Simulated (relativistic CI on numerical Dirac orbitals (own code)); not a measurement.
## One change at a time: Th LXXX

Base calculation: Dirac-Coulomb-Breit CI, orbitals from a KLI potential per configuration, QED by a radiative potential, unscaled Slater integrals.

Configuration list (outside the closed core [Ne]): 3s, 3p, 3d, 4s, 4p, 4d, 4f, 5s, 5p, 5d, 5f, 5g, 6s, 6p, 6d, 7s, 7p. Levels of other configurations are missing.

The lowest level and the first level of each name with at least 55 % of one term (blank where a level has no safe partner in the second run):

```tsv
Level	Base (eV)	Shift (eV)
3s 2S_1/2	0.00	0.00
3p 2P°_1/2	220.46	+0.24
3p 2P°_3/2	1185.93	+0.24
3d 2D_3/2	1423.74	-0.05
3d 2D_5/2	1631.86	-0.05
4s 2S_1/2	5287.33	-0.50
4p 2P°_1/2	5377.61	-0.38
4p 2P°_3/2	5773.01	-0.39
4d 2D_3/2	5863.07	-0.53
4d 2D_5/2	5952.96	-0.52
4f 2F°_5/2	5998.05	-0.77
4f 2F°_7/2	6037.84	-0.76
5s 2S_1/2	7626.92	-0.62
5p 2P°_1/2	7671.91	-0.54
```

At this charge energies of transitions that change n are usually good to better than 1 %, and those within a shell (Δn = 0) to a few per cent.

(1) One thing was changed in a second run, which moved the levels as shown. Which?
A. configuration mixing switched off
B. one mean potential for all configurations
C. QED terms removed
D. valence Slater integrals scaled by 0.9
E. Breit term removed

## Answers

(1) B. One mean potential for all configurations. One potential for all configurations removes the relaxation of the orbitals, which moves whole configurations and changes the integrals a little.

Run times: of two timed runs behind this, the shorter took 1 s of wall time and the longer 1.4 s, on one thread (processor not recorded).
